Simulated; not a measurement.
`C[BH][GaH2]` + `O=CO` → `CBOC=O` + `[GaH3]` at 500 K and 1 bar (cleavage of the B–Ga bond).

Isolated molecules relaxed with PBE0-D4/def2-TZVP; ΔE leaves out vibrations. CBS: MP2 limit from def2 TZ/QZ plus the TZ coupled-cluster correction, frozen cores. This one scheme is used for every species. For Ga outer-core shells are correlated without core-valence functions, which leaves a few kJ/mol of doubt a bond. Scalar relativity is left out up to krypton. Each species was taken in one conformer, which may not be the lowest.

| species | CCSD(T)/CBS energy (Eh) | H − E (kJ/mol) | S (J/(mol·K)) |
| --- | --- | --- | --- |
| `C[BH][GaH2]` | -1990.35208 | 199.7 | 373.5 |
| `O=CO` | -189.60296 | 110.7 | 274.8 |
| `CBOC=O` | -254.29681 | 233.7 | 381.6 |
| `[GaH3]` | -1925.70545 | 69.3 | 243.1 |

H − E and S are ideal-gas, rigid-rotor, harmonic terms from PBE0-D4/def2-TZVP, for one conformer and one mirror image of each species. 1 Eh = 2625.50 kJ/mol, R = 8.31446 J/(mol·K).

Question: By hand: ΔE, ΔH, ΔS and ΔG.

Answer: ΔE = (-254.29681) + (-1925.70545) − (-1990.35208) − (-189.60296) = -0.04722 Eh = -124.0 kJ/mol. Δ(H − E) = 233.7 + 69.3 − 199.7 − 110.7 = -7.4, so ΔH = -131.4 kJ/mol. ΔS = 381.6 + 243.1 − 373.5 − 274.8 = -23.6 J/(mol·K). ΔG = -131.4 − 500 × (-23.6)/1000 = -119.6 kJ/mol.

Question: By hand: the equilibrium constant, and the temperature at which ΔG would vanish if ΔH and ΔS stayed fixed.

Answer: log₁₀ K = −ΔG/(RT ln 10) = 12.5. ΔG = 0 at ΔH/ΔS = 5568 K, far beyond where these terms or the molecules hold.

ΔH outweighs TΔS. A doubt of 5 kJ/mol in ΔE shifts log₁₀ K by 0.5 here. Other conformers and mirror images would add mixing entropy, several J/(mol·K) or more a flexible species. These are equilibria of isolated gas molecules and say nothing of rates. Largest T1 diagnostic: 0.016 (customary marks: 0.02 for closed shells, 0.045 for open ones).

Wall times of runs on species here (4 to 10 atoms): PBE0-D4/def2-TZVP relaxation (4 runs), 2.3 to 41 s each; PBE0-D4/def2-TZVP vibrational analysis (4 runs), 14 s to 1.9 min each. They ran on 2 threads of various AMD EPYC and Intel Xeon processors (where recorded). Some hosts were shared with other jobs. The program was a development build.
